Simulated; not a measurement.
The structure below was handed to an optimiser as a first guess. Ga2Br2, start arrangement: cis-bent.

```xyz
4

Ga    -1.0527     0.0000    -1.2200
Ga    -1.0527     0.0000     1.2200
Br     1.0527     0.0000    -2.4300
Br     1.0527     0.0000     2.4300
```
Charge 0, spin multiplicity 1.

### Question
What does the optimisation end at, by PBE-D3(BJ)/def2-TZVP, restricted?

### Answer
After 8 energy evaluations the energy has fallen by 15.9 kcal/mol and it ends as a complex of BrGa + BrGa (closest contact Ga1···Ga2 3.3 Å). Against the start: No longer counted as bonds: Ga1–Ga2 (2.44 → 3.30 Å). The end point (C2v): probably a shallow saddle point (39i cm⁻¹, 24i cm⁻¹; the run kept the C2v symmetry of the start).

Final geometry:
```xyz
4

Ga    -1.1307     0.0000    -1.6478
Ga    -1.1307     0.0000     1.6478
Br     1.1307     0.0000    -2.3894
Br     1.1307     0.0000     2.3894
```

Another start of this set ends 14.9 kcal/mol lower at this level ([Ga]1<-[Br][Ga]<-[Br]1; D2h). Bonds are judged by distance (1.2 times the sum of covalent radii, 1.32 for bridging hydrogen, 1.5 where pieces are held stiffly; atoms across a flat four-ring of two O, N, S or halogen bridges, and doubly bridged s-block atoms, are not joined).
